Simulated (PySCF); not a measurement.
C9H11P.
Numbering: `[CH3:1]/[CH:2]=[P:3]/[c:4]1[cH:5][cH:6][c:7]([CH3:8])[cH:9][cH:10]1`

Geometry (GFN2-xTB, Å), atoms numbered from 1 in this order:
```xyz
21
C9H11P angstrom
C      4.398    0.132    0.090
C      2.909    0.092    0.087
P      1.970    1.300   -0.597
C      0.290    0.661   -0.255
C     -0.081    0.165    0.991
C     -1.367   -0.289    1.206
C     -2.318   -0.253    0.192
C     -3.715   -0.733    0.448
C     -1.950    0.261   -1.044
C     -0.666    0.722   -1.264
H      4.806   -0.727   -0.446
H      4.767    1.043   -0.376
H      4.776    0.083    1.113
H      2.460   -0.782    0.544
H      0.640    0.144    1.796
H     -1.642   -0.675    2.178
H     -4.248   -0.016    1.073
H     -4.264   -0.850   -0.483
H     -3.703   -1.687    0.973
H     -2.677    0.301   -1.843
H     -0.394    1.125   -2.230
```

NICS = −σ at a ghost point: NICS(0) at the centroid of the ring atoms, NICS(1) 1 Å to either side along the normal of their mean plane, zz for the tensor component along that normal. Level: GIAO PBE0/pcSseg-1 (PySCF, non-relativistic, gas phase) on the GFN2-xTB geometry, one conformer.

Ring bond lengths (Å), with Mayer bond orders in brackets: C4–C5 1.392 (1.36), C5–C6 1.380 (1.46), C6–C7 1.391 (1.39), C7–C9 1.389 (1.41), C9–C10 1.382 (1.45), C10–C4 1.391 (1.40).

**Question.** Give the NICS values of each ring in ppm.

**Answer.** 
| ring | type | NICS(0) | NICS(1), two faces | NICS(1)zz, two faces | rms pucker (Å) | centre to ring atoms, mean (Å) |
| --- | --- | --- | --- | --- | --- | --- |
| C4–C5–C6–C7–C9–C10 | 6-membered carbocycle; formal bonds all aromatic | -8.1 | -10.9 / -11.0 | -27.4 / -26.7 | 0.01 | 1.39 |

**Question.** What can be read from them?

**Answer.** 
- C4–C5–C6–C7–C9–C10: mean NICS(1)zz -27.1 ppm, shielded. The ring is flat and has no four-coordinate atom; by the NICS criterion it is aromatic.

**Question.** And the bond-length index? HOMA = 1 − mean of α(R − Ropt)² over the ring bonds, with Krygowski's 1993 parameters (CC: Ropt 1.388 Å, α 257.7 Å⁻²).

**Answer.** 
- C4–C5–C6–C7–C9–C10: HOMA 0.99 = 1 − EN − GEO, with mean bond length 1.388 Å, EN = α(Ropt − mean)² = 0.000 and GEO = α × variance = 0.006. The geometric and the magnetic index point the same way.

**Question.** At the second NICS(1) probe listed for ring C4–C5–C6–C7–C9–C10, 1 Å off the ring, how large is the induced field along the normal in 9.4 T applied along it?

**Answer.** NICSzz × B0 = -26.7 ppm × 9.4 T = -251 μT, against the applied field.

**Question.** List the ring angles and the Hirshfeld charges of the ring atoms.

**Answer.** 
- C4–C5–C6–C7–C9–C10: C4 118.8° (-0.062 e), C5 120.4° (-0.051 e), C6 121.0° (-0.054 e), C7 118.5° (+0.012 e), C9 120.8° (-0.054 e), C10 120.6° (-0.054 e); sum 720.0° against 720° for a flat convex ring.

**Question.** How shielded are the nuclei of the rings and their hydrogens (means over atoms taken as equivalent)?

**Answer.** 
```
   atoms                  environment  σ isotropic (ppm)  principal values of the symmetric part, first atom (ppm)
      C4  substituted aromatic carbon               36.8                                       -42.8, -14.7, 167.9
 C5 (×2)           aromatic CH carbon               50.1                                        -54.0, 42.8, 163.5
 C6 (×2)           aromatic CH carbon               52.8                                        -53.9, 45.2, 164.8
      C7  substituted aromatic carbon               42.8                                        -61.8, 11.6, 178.8
H15 (×2)            aromatic hydrogen              24.00                                          19.9, 22.9, 29.0
H16 (×2)            aromatic hydrogen              24.25                                          20.4, 23.4, 28.8
```

Run time: the PBE0/pcSseg-1 NMR shielding run behind this (21 atoms in its input) took 48 s on one thread of Intel Xeon 6975P-C, with a peak memory of 1 GiB. The machine was shared, so the time is rough.
